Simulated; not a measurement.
The numbers below are computed, except where a source is named.
N0.75+, 6.25 electrons, occupied as [He] 2s2 2p(up 1.5, down 0.75) (fractional occupations, a model configuration). Code: a radial shooting solver on a logarithmic mesh with Libxc functionals. Model: scalar-relativistic Kohn-Sham, r2SCAN, spin-polarised, spherical densities, finite nucleus; meta-GGA in the generalised Kohn-Sham scheme; Fermi nuclear charge, rms radius 2.5582 fm.

Unscreened Slater integrals over Kohn-Sham orbitals (cm^-1). They are taken over the spin-up orbitals.

\begin{tabular}{lr}
integral & value \\ \hline
F0(2p,2p) & 155210 \\
F2(2p,2p) & 70613 \\
F0(2p,2s) & 156510 \\
G1(2p,2s) & 96120 \\
F0(2p,1s) & 221710 \\
G1(2p,1s) & 22879 \\
F0(2s,2s) & 158770 \\
F0(2s,1s) & 224630 \\
G0(2s,1s) & 16505 \\
F0(1s,1s) & 902670 \\
\end{tabular}

Derived for the open shells (J is the average intra-shell exchange parameter used in DFT+U). 2p: J = F2/5 = 14120 cm^-1.

Cost: the run behind this took 0.12 s of wall time on one thread (processor not recorded).
